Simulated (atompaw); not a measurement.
**Building the PAW (atompaw) potential for Pm (PBE, scalar-relativistic).**

Input for atompaw 4.2.0.5:

```
Pm 61
GGA-PBE scalarrelativistic loggrid 2001 logderivrange -5 5 251
6 6 5 4 0 0
6 1 0
5 2 0.5
4 3 4.5
0 0 0
c
c
c
c
v
v
c
c
c
v
v
c
c
v
v
3
3.00 2.30 2.10 2.10
n
n
y
1.1
n
y
1.2
n
custom rrkj gramschmidtortho besselshape
bessel
2.30
2.05
2.05
3.00
3.00
3.00
1.20
1.20
PWSCFOUT
UPFDX 0.0125d0 UPFXMIN -7.d0 UPFZMESH 61.d0
END
```

Command:

```bash
atompaw < Pm.input > Pm.log
```

The program printed (summary file):

```
[... start of the log left out ...]
         rc =    3.0147036244253580
        irc =         1515
   rc_shape =    2.3017175618007055
    rc_vloc =    2.1084539990157189
    rc_core =    2.1084539990157189
   Vloc: truncated form - Vps(r)=A.sin(qr)/r for r<rc
   Projector type: RRKJ pseudization + Gram-Schmidt ortho.
   Bessel compensation charge shape zeroed at   2.3017E+00

 Number of basis functions     8
 No.   n  nodes  l      Energy         Cp coeff         Occ
  1    5    4    0   -0.3198676E+01  0.1000000E+01  0.2000000E+01
  2    6    5    0   -0.2761108E+00  0.2097799E-01  0.2000000E+01
  3    5    3    1   -0.1764113E+01  0.1000000E+01  0.6000000E+01
  4    6    4    1   -0.9504504E-01  0.2416913E+01  0.0000000E+00
  5    5    2    2   -0.1704038E+00  0.1000000E+01  0.5000000E+00
  6  999    3    2    0.1100000E+01  0.9417972E+00  0.0000000E+00
  7    4    0    3   -0.3430305E+00  0.1000000E+01  0.4500000E+01
  8  999    1    3    0.1200000E+01  0.8708415E-01  0.0000000E+00

 Eigenvalues of overlap operator (in the basis of projectors):
    1       -1.09222903E+01
    2       -2.45879216E-01
    3        1.56166798E-01
    4        8.20557828E-01
    5        1.65926710E+00
    6        7.06727127E+00
    7        1.90811060E+01
    8        5.06036891E+01

The overlap operator has at least one negative eigenvalue!
It might be not positive definite...
Program is stopping.
This probably means that your projectors are too similar
or that your PAW basis is incomplete.
Advice: try to change your input parameters (f.i. : reference energies).
```

The run stopped because the overlap operator built from these waves and projectors is not positive definite.

The run took about 9.1 s on one core of a shared server CPU.
